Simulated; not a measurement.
Reactions of C2H6ClNOSi, SMILES `CNC(=O)[SiH2]Cl`.

Calculated with an electronic-structure code (gas phase, PBE0-D4/def2-TZVP geometries, no zero-point term in ΔE). CCSD(T)/CBS is the MP2 limit (def2-TZVPP, def2-QZVPP) plus CCSD(T) − MP2 in def2-TZVPP, frozen cores. This one scheme is used for every species, atoms too. DFT in def2-TZVPP. No spin–orbit coupling; open shells (•) take unrestricted orbitals. Spin–orbit coupling would lower the free atoms: a little for C, Cl, O, Si. For Br, Mg outer-core shells are correlated without core-valence functions, so the limit isn't a true one: a few kJ/mol of doubt a bond, and 10 to 20 or more in all where bonds break to atoms. Scalar relativity is left out up to krypton. One conformer a species, not always the lowest.

```tsv
reaction	ωB97M-V (eV)	CCSD(T)/CBS(def2) (eV)
`CNC(=O)[SiH2]Cl` → 2 C• + Cl• + 6 H• + N• + O• + Si•	47.15	46.88
`CNC(=O)[SiH2]Cl` → `N=C(O)C[SiH2]Cl`	-0.08	-0.09
`CNC(=O)[SiH2]Cl` + `[SiH3]N[SiH2]Cl` → `[SiH3]N([SiH2]Cl)[SiH2]Cl` + `CNC=O`	-0.71	-0.71
`CNC(=O)[SiH2]Cl` → `CC(=O)N[SiH2]Cl`	-1.22	-1.21
`CNC(=O)[SiH2]Cl` → `NC(=O)[SiH2]CCl`	1.18	1.20
`CNC(=O)[SiH2]Cl` → `C=C[Si](N)(O)Cl`	-2.22	-2.35
`CNC(=O)[SiH2]Cl` + HBr → `Cl[SiH2]Br` + `CNC=O`	-1.02	-1.02
`CNC(=O)[SiH2]Cl` + H₂ → `O=C[SiH2]Cl` + CH₃NH₂	0.62	0.57
`CNC(=O)[SiH2]Cl` + `[OH][Mg][Cl]` → `C[O][Mg][Cl]` + `NC(=O)[SiH2]Cl`	0.39	0.42
`CNC(=O)[SiH2]Cl` + `NN[SiH3]` → `[SiH3]N[SiH2]Cl` + `CNC(N)=O`	-2.71	-2.72
```

Largest T1 diagnostic: 0.015, for `NC(=O)[SiH2]Cl`.

Wall-clock times of runs on species here (2 to 13 atoms): PBE0-D4/def2-TZVPP single point (18 runs), 0.05 to 4.2 s each on 2 to 4 threads, plus one NVIDIA H100 GPU for 6 of the runs; PBE0-D4/def2-TZVP vibrational analysis (10 runs), 0.15 s to 1.9 min each on 2 to 4 threads. They ran on various AMD EPYC, Arm Neoverse and Intel Xeon processors (where recorded). Some hosts and some GPUs were shared, so the times are rough. The program was a development build.
